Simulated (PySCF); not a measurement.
A small calculation by hand: entropy of an ideal gas

In(H)2(F)(OH2) (FH4InO), SMILES O.[InH2][F] (of its parts, which are bonded in the computed structure), neutral, multiplicity 1.

Coordinates come from a B3LYP-D3(BJ)/def2-SVP optimisation. The def2 effective core potentials stand for the cores of In; spin–orbit coupling is left out.

PySCF with B3LYP-D3(BJ)/def2-SVP gives the harmonic wavenumbers 236, 262, 286, 402, 411, 516, 556, 582, 594, 938, 1622, 1806, 1832, 3316, 3833 cm⁻¹ and the rotational temperatures 0.3982, 0.2281, 0.1560 K. The molar mass is 153.85 g/mol, the symmetry number 1, the spin multiplicity 1.

Q: Work out the entropy at 298.15 K and 1 atm in the rigid-rotor, harmonic-oscillator model.

A: 
Translation (Sackur–Tetrode at 1 atm): S = R[1.5 ln M + 2.5 ln T − 1.16487] = 171.6 J/(mol K).
Rotation: q = (√π/σ) T^1.5/√(θA θB θC) = 76700, S = R[ln q + 3/2] = 106.0 J/(mol K).
Vibration: with u = 1.4388 ν/T, each mode gives R[u/(e^u − 1) − ln(1 − e^−u)]:
| ν (cm⁻¹) | modes | u | S (J/(mol K)) |
|---|---|---|---|
| 236 | 1 | 1.14 | 7.67 |
| 262 | 1 | 1.26 | 6.90 |
| 286 | 1 | 1.38 | 6.27 |
| 402 | 1 | 1.94 | 4.00 |
| 411 | 1 | 1.98 | 3.86 |
| 516 | 1 | 2.49 | 2.59 |
| 556 | 1 | 2.68 | 2.23 |
| 582 | 1 | 2.81 | 2.02 |
| 594 | 1 | 2.87 | 1.93 |
| 938 | 1 | 4.53 | 0.50 |
| 1622 | 1 | 7.83 | 0.03 |
| 1806 | 1 | 8.72 | 0.01 |
| 1832 | 1 | 8.84 | 0.01 |
The stiffer modes add less than 0.005 each. Sum 38.0 J/(mol K).
Spin: R ln 1 = 0.0 J/(mol K).
Total 315.5 J/(mol K); the program's own thermochemistry gives 315.6. Translation makes up 54 % and vibration 12 %. Anharmonicity, hindered rotation and orbital degeneracy are left out.
